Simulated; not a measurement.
## Match the barriers

Saddle point of CH$_{8}$F$_{2}$Si, singlet (CH₆Si ([CH3][SiH3]) + HF + HF → SiH₃F ([F][SiH3]) + CH₄ + HF; bonds formed: Si1–F7, C2–H8, H6–F9; bonds broken: Si1–C2, H6–F7, H8–F9), PBE0-D4/def2-TZVP structure:

Si1  (-0.725, -0.531, -0.709)
C2  (-0.035, 0.014, 1.171)
H3  (0.197, -1.092, -1.714)
H4  (-1.285, -1.752, -0.046)
H5  (-1.934, 0.214, -1.110)
H6  (1.190, 0.997, -0.951)
F7  (0.169, 1.246, -1.296)
H8  (0.964, 0.062, 0.354)
F9  (2.005, 0.456, -0.304)
H10  (0.493, 0.864, 1.620)
H11  (0.032, -0.866, 1.802)
H12  (-1.070, 0.387, 1.183)
(Å)

Computed with an electronic-structure code (basis: def2-TZVPP, with def2-QZVPP for the basis limit); correlated methods freeze the cores. Extrapolation: Hartree–Fock as exp(−7.88 √X), correlation as X^−2.97. Four methods, as single points on the PBE0-D4 structures, gave these electronic barriers from the start structure: 89.6, 165.7, 180.8, 274.1 kJ/mol.

Task: The methods were, in alphabetical order, HF, MP2, PBE0-D4, SPW92. Which gave which? (A judgement: the text doesn't fix the answer.)

Result: Computed: SPW92 89.6; PBE0-D4 165.7; MP2 180.8; HF 274.1 kJ/mol. For comparison, CCSD(T) at an estimated basis limit (MP2 extrapolated from triple and quadruple zeta, plus CCSD(T) − MP2 in triple zeta) gives 188.1 kJ/mol.

The T1 diagnostic stays at or below 0.012.

Labels in which every atom is bracketed show which atoms are joined, not bond orders.

For scale, one of the runs: CCSD(T)/def2-TZVPP, 247 basis functions (an equivalent command: `dft run in.yaml --threads 4`). Hardware: 4 CPU threads, shared host. Wall time 2.5 min; peak host memory 5.2 GiB.
